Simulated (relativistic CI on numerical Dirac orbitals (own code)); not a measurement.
Radial parameters of Ac LV

Method of calculation: Dirac-Coulomb-Breit CI, orbitals from a KLI potential per configuration, QED by a radiative potential, unscaled Slater integrals (own radial code, finite nucleus).

Slater integrals F^k, G^k are unscaled and averaged over j, outside the closed core [Ar] 3d10; ζ comes from projecting the Hamiltonian with its Breit term on Σ l·s of the shell.

- 4s2 4p5: ζ(4p) = 1.3646e+06 cm⁻¹; <r>(4p) = 0.316, <r^2>(4p) = 0.1134 (bohr units).
- 4s2 4p4 4d: F^2(4p,4p) = 318830, ζ(4p) = 1.366e+06, F^2(4p,4d) = 315410, G^1(4p,4d) = 386700, G^3(4p,4d) = 248760, ζ(4d) = 168360 cm⁻¹; <r>(4p) = 0.3161, <r^2>(4p) = 0.1134, <r>(4d) = 0.3139, <r^2>(4d) = 0.1128 (bohr units).
- 4s2 4p4 4f: F^2(4p,4p) = 318680, ζ(4p) = 1.3628e+06, F^2(4p,4f) = 322450, G^2(4p,4f) = 240000, G^4(4p,4f) = 180210, ζ(4f) = 34496 cm⁻¹; <r>(4p) = 0.3162, <r^2>(4p) = 0.1136, <r>(4f) = 0.2869, <r^2>(4f) = 0.09261 (bohr units).

Averages of the first 10 configurations, taken without configuration mixing, which lowers the lowest level and can move excited configurations by several eV; other configurations of the list can lie among them:

```tsv
Configuration	Parity	States	Average energy above the lowest level (eV)
4s2 4p5	odd	6	86.2
4s 4p6	even	2	415.5
4s2 4p4 4d	even	150	416.8
4s2 4p4 4f	odd	210	693.3
4s 4p5 4d	odd	120	740.0
4s 4p5 4f	even	168	1016.7
4s2 4p3 4d 4f	even	2800	1025.0
4p6 4d	even	10	1077.4
4s 4p4 4d2	even	1350	1068.6
4p6 4f	odd	14	1354.5
```

Time and hardware: the run behind this needed 1.4 s on one thread of Arm Neoverse V2. The host was shared with other jobs, which can slow a run.
